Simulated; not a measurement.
Md2+, 99 electrons, occupied as [Rn] 5f13 (the NIST ground configuration).

Method: Dirac Kohn-Sham, PBE, spin-unpolarised, spherical densities, point nucleus; open shells fill j = l - 1/2 first; computed with a radial shooting solver on a logarithmic mesh with Libxc functionals.

Energy parts (eV):
| part | energy |
|---|---|
| total | -975728.17 |
| kinetic | 1275814.32 |
| electron-nucleus | -2593382.73 |
| Hartree | 357418.86 |
| exchange-correlation | -15578.61 |

Orbitals (lengths in bohr, moments of r in powers of bohr; r(max) is where P^2 peaks):
orbital  occ.  eigenvalue (eV)    r(max)
1s1/2       2        -146256.8  0.006739
2s1/2       2        -28344.04   0.04172
2p1/2       2        -27390.38   0.02889
2p3/2       4        -21220.18   0.03909
3s1/2       2        -7367.627    0.1186
3p1/2       2        -6938.238    0.1092
3p3/2       4        -5481.717    0.1292
3d3/2       4        -4836.045   0.09856
3d5/2       6        -4559.101    0.1037
4s1/2       2        -1983.273    0.2629
4p1/2       2        -1785.425    0.2582
4p3/2       4        -1388.250    0.2959
4d3/2       4        -1084.661    0.2824
4d5/2       6        -1014.742    0.2927
4f5/2       6        -614.6725    0.2438
4f7/2       8        -595.1352    0.2482
5s1/2       2        -467.3757    0.5337
5p1/2       2        -385.6569    0.5445
5p3/2       4        -281.9994    0.6192
5d3/2       4        -164.6540    0.6539
5d5/2       6        -149.4315    0.6772
6s1/2       2         -76.5552     1.119
6p1/2       2         -52.3788     1.213
6p3/2       4         -36.7229     1.438
5f5/2       6         -21.2444    0.7974
5f7/2       7         -19.0974    0.8149

The highest occupied level is 5f7/2 at -19.097 eV. The density falls to 0.001 e/bohr^3 at r = 3.49 bohr. Summed over all electrons, <r^2> = 52.05 bohr^2, which gives a Langevin (diamagnetic) susceptibility term of -41.2 x 10^-6 cm^3/mol. For comparison, the ionisation energy in NIST's Atomic Spectra Database is 24.3 eV (semi-empirical). In exact Kohn-Sham theory the highest level is minus the ionisation energy, but local and semilocal functionals leave it too shallow, through self-interaction and a potential that decays too fast; potentials with the right tail come closer.

Beside tabulated values, note that spin-unpolarised runs miss the spin-polarisation part of the exchange energy of open shells.

Cost: the calculation behind this needed 0.28 s (wall time) on one thread (processor not recorded).
